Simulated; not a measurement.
Reactions of C2H8Se2Si (`C[SiH2][Se][Se]C`).

Program: an electronic-structure code. Geometries: PBE0-D4/def2-TZVP. ΔE: electronic, gas phase. CCSD(T)/CBS adds triple-zeta CCSD(T) − MP2 to the extrapolated MP2 energy (def2 sets, frozen cores). This one scheme is used for every species. DFT in def2-TZVPP. B3LYP here is the variant with VWN-RPA as its local correlation; programs differ in this. For Se outer-core shells are correlated without core-valence functions, which leaves a few kJ/mol of doubt a bond. Scalar relativity is left out up to krypton. Each species was taken in one conformer, which may not be the lowest.

| reaction | HF/CBS(def2) (kcal/mol) | B3LYP-D4 (kcal/mol) | ωB97X-V (kcal/mol) | MP2/CBS(def2) (kcal/mol) | CCSD(T)/CBS(def2) (kcal/mol) |
| --- | --- | --- | --- | --- | --- |
| `C[SiH2][Se][Se]C` + `CS[Si]S` → `CS[Si]SC` + `C[Se][Se][SiH3]` | 21.3 | 19.2 | 20.5 | 20.8 | 20.2 |
| `C[SiH2][Se][Se]C` + `FC(F)[SiH3]` → `C[SiH2]C(F)F` + `C[Se][Se][SiH3]` | 0.0 | 0.8 | 0.5 | 1.1 | 0.8 |
| `C[SiH2][Se][Se]C` + `O=CB(O)O` → `C[SiH2][Se]C=O` + `C[Se]B(O)O` | -2.4 | -5.3 | -5.4 | -7.1 | -5.7 |
| `C[SiH2][Se][Se]C` + `C=C[SiH2]O` → `C=C[Se][SiH2]C` + `C[Se][SiH2]O` | 2.1 | 1.5 | 0.1 | -1.1 | -0.1 |
| `C[SiH2][Se][Se]C` + `CN[SiH](N)F` → `CN(C)[SiH](N)F` + `C[Se][Se][SiH3]` | 17.5 | 17.4 | 17.2 | 19.2 | 18.3 |
| `C[SiH2][Se][Se]C` + `BB1CO1` → `B[Se][SiH2]C` + `C[Se]B1CO1` | -29.8 | -28.8 | -30.8 | -34.6 | -32.8 |

Largest T1 diagnostic: 0.016, for `BB1CO1`.

Wall times of runs on species here (8 to 15 atoms): PBE0-D4/def2-TZVPP single point (17 runs), 1.6 to 6.5 s each on 2 to 4 threads, plus one NVIDIA H100 GPU for 3 of the runs; PBE0-D4/def2-TZVP vibrational analysis (7 runs), 63 s to 4 min each on 2 to 4 threads, plus one NVIDIA H100 GPU for one of the runs. They ran on various AMD EPYC, Arm Neoverse and Intel Xeon processors (where recorded). Some hosts and some GPUs were shared with other jobs. The program was a development build.
